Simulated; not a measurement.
Total energies of Cu(tn)(CN)2 (C5H10CuN4) from the program at BHLYP-D4/def2-TZVP, gas phase (1 Eh = 27.2114 eV = 2625.5 kJ/mol). The reference geometry is relaxed at PBE-D4/def2-SVP.

```json
{"state": "charge 0 doublet", "geometry": "reference", "energy (Eh)": "-2055.93938"}
{"state": "charge 1 singlet", "geometry": "reference", "energy (Eh)": "-2055.58504"}
{"state": "free Cu atom (doublet)", "geometry": "–", "energy (Eh)": "-1640.43328"}
{"state": "free N atom (quartet)", "geometry": "–", "energy (Eh)": "-54.59085"}
{"state": "free C atom (triplet)", "geometry": "–", "energy (Eh)": "-37.84774"}
{"state": "free H atom (doublet)", "geometry": "–", "energy (Eh)": "-0.49854"}
```

Question: Work out the vertical ionisation energy to the singlet.

Answer: E(charge 1 singlet) − E(charge 0 doublet) = -2055.58504 − (-2055.93938) = 0.35434 Eh = 9.64 eV. For comparison, −ε of the highest occupied level of the spin that leaves is 8.77 eV at this level, 0.87 eV less.

Question: What is the binding energy per atom against free atoms?

Answer: Atoms: 1 × (-1640.43328) + 4 × (-54.59085) + 5 × (-37.84774) + 10 × (-0.49854) = -2053.02078 Eh. Binding: -2053.02078 − (-2055.93938) = 2.91860 Eh = 79.42 eV, or 3.97 eV for each of 20 atoms (no zero-point energy, no counterpoise term).

Of two timed runs behind this (BHLYP-D4/def2-TZVP single point; inputs of 20 atoms), the shorter took 6 s of wall time and the longer 7 s, on one NVIDIA H100 GPU, with 2 threads of AMD EPYC 7R13. The hosts and some GPUs were shared with other jobs. The program was a development build.
